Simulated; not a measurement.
A set of 12 reactions (redistribution), with CCSD(T)/CBS values in kJ/mol:

| reaction | ΔE |
| --- | --- |
| `[GaH2][BH][SiH2]I` + `[SiH3]Cl` → `[SiH3][BH][GaH2]` + `Cl[SiH2]I` | 24.3 |
| `[OH][Nb]([OH])([OH])([OH])[Cl]` + `Cl[SiH]1[SiH2]S1` → `[OH][Nb]([OH])([OH])([Cl])[Cl]` + `O[SiH]1[SiH2]S1` | -7.0 |
| `C[O][W](=[O])(=[O])[Cl]` + `CB(N)N` → `[NH2][W](=[O])(=[O])[Cl]` + `COB(C)N` | 0.9 |
| `C[O][W](=[O])(=[O])[Cl]` + `[CH3][In]([F])[Br]` → `[CH3][W](=[O])(=[O])[Cl]` + `C[O][In]([F])[Br]` | 99.0 |
| `C[N]([SiH3])[ZnH]` + `O=C[SiH]1N[SiH2]1` → `[ZnH][SiH]1N[SiH2]1` + `CN([SiH3])C=O` | -59.4 |
| `[SiH3][SiH2]S[SiH3]` + `CC[SiH](F)[SiH3]` → `F[SiH]([SiH3])C[SiH3]` + `CS[SiH2][SiH3]` | 59.5 |
| `[SiH3][SiH2]S[SiH3]` + `C=C[Si](O)(Cl)OC` → `C=C[SiH2]S[SiH3]` + `CO[Si](O)([SiH3])Cl` | 12.2 |
| `[GaH2][BH][SiH2]I` + `O[SiH3]` → `O[BH][GaH2]` + `[SiH3][SiH2]I` | -34.3 |
| `[SiH3][SiH2]S[SiH3]` + `C[Te]CO` → `C[Te][SiH2][SiH3]` + `OCS[SiH3]` | 16.1 |
| `C[N]([SiH3])[ZnH]` + `B[N](C)[GeH3]` → `C[N]([SiH3])[GeH3]` + `B[N](C)[ZnH]` | 1.7 |
| `CCBC[SiH3]` + `C=NBC` → `C=NBC[SiH3]` + `CBCC` | 6.9 |
| `C[CH](C)[Ga]([OH])[OH]` + `[OH][In]([F])[SH]` → `[OH][Ga]([OH])[F]` + `C[CH](C)[In]([OH])[SH]` | -9.4 |

Isolated molecules relaxed with PBE0-D4/def2-TZVP; ΔE leaves out vibrations. CCSD(T)/CBS is the MP2 limit (def2-TZVPP, def2-QZVPP) plus CCSD(T) − MP2 in def2-TZVPP, frozen cores. This one scheme is used for every species. Functionals use def2-TZVPP. def2 core potentials past Kr. For Br, Ga, Ge, I, In, Nb, Te, W outer-core shells are correlated without core-valence functions, which leaves a few kJ/mol of doubt a bond. Scalar relativity is left out up to krypton. One conformer a species, not always the lowest. Close contacts that the SMILES don't draw, and that count in the energies: I···B 2.59 Å in `[GaH2][BH][SiH2]I`.

**Question.** Give the mean, mean absolute and largest difference (level minus CCSD(T)/CBS, kJ/mol) for: PBE-D4, r2SCAN-D4, PBE0-D4, ωB97X-V, ωB97M-V, B2PLYP, PBE, PBE0, HF/def2-TZVPP, MP2/def2-TZVPP, CCSD/def2-TZVPP, MP2/def2-QZVPP, MP2/CBS(def2), CCSD/CBS(def2). (Estimate.)

**Answer.** The calculation gave: 
```json
{"level": "PBE-D4", "mean": "-0.6", "mean absolute": "5.4", "largest": "-20.4"}
{"level": "r2SCAN-D4", "mean": "-0.7", "mean absolute": "3.4", "largest": "-14.1"}
{"level": "PBE0-D4", "mean": "-1.7", "mean absolute": "4.9", "largest": "-22.6"}
{"level": "ωB97X-V", "mean": "-2.2", "mean absolute": "4.9", "largest": "-16.5"}
{"level": "ωB97M-V", "mean": "-1.1", "mean absolute": "3.0", "largest": "9.0"}
{"level": "B2PLYP", "mean": "-1.3", "mean absolute": "4.2", "largest": "-11.5"}
{"level": "PBE", "mean": "-1.3", "mean absolute": "5.5", "largest": "-20.7"}
{"level": "PBE0", "mean": "-2.2", "mean absolute": "5.4", "largest": "-22.9"}
{"level": "HF/def2-TZVPP", "mean": "-7.5", "mean absolute": "11.0", "largest": "-40.6"}
{"level": "MP2/def2-TZVPP", "mean": "1.2", "mean absolute": "4.8", "largest": "-17.1"}
{"level": "CCSD/def2-TZVPP", "mean": "-2.1", "mean absolute": "3.3", "largest": "-11.4"}
{"level": "MP2/def2-QZVPP", "mean": "1.7", "mean absolute": "4.3", "largest": "10.8"}
{"level": "MP2/CBS(def2)", "mean": "2.1", "mean absolute": "3.8", "largest": "12.2"}
{"level": "CCSD/CBS(def2)", "mean": "-1.1", "mean absolute": "1.5", "largest": "-8.2"}
```

The largest T1 diagnostic in the set is 0.023, for `[CH3][W](=[O])(=[O])[Cl]` (customary mark 0.02).

CCSD(T)/CBS is a level of theory with its own doubt, and the functionals carry their triple-zeta basis error, so these figures describe this set and don't rank the functionals.

Wall-clock times of runs on species here (5 to 16 atoms): PBE-D4/def2-TZVPP single point (43 runs), 0.8 to 18 s each on 2 to 4 threads, plus one NVIDIA H100 GPU for 5 of the runs; r2SCAN-D4/def2-TZVPP single point (43 runs), 1.4 to 14 s each on 2 to 4 threads, plus one NVIDIA H100 GPU for 5 of the runs; B97M-V/def2-TZVPP single point (32 runs), 2.6 to 28 s each on 2 to 4 threads; CCSD(T)/def2-QZVPP single point (2 runs), 9.5 to 24 s each on 2 threads, plus one NVIDIA H100 GPU for one of the runs; PBE0-D4/def2-TZVP relaxation (43 runs), 5.5 s to 3 min each on 2 to 4 threads, plus one NVIDIA H100 GPU for 6 of the runs; PBE0-D4/def2-TZVP vibrational analysis (32 runs), 13 s to 9.5 min each on 2 to 4 threads, plus one NVIDIA H100 GPU for one of the runs. They ran on various AMD EPYC, Arm Neoverse and Intel Xeon processors (where recorded). Some hosts and some GPUs were shared, and the program was a development build.
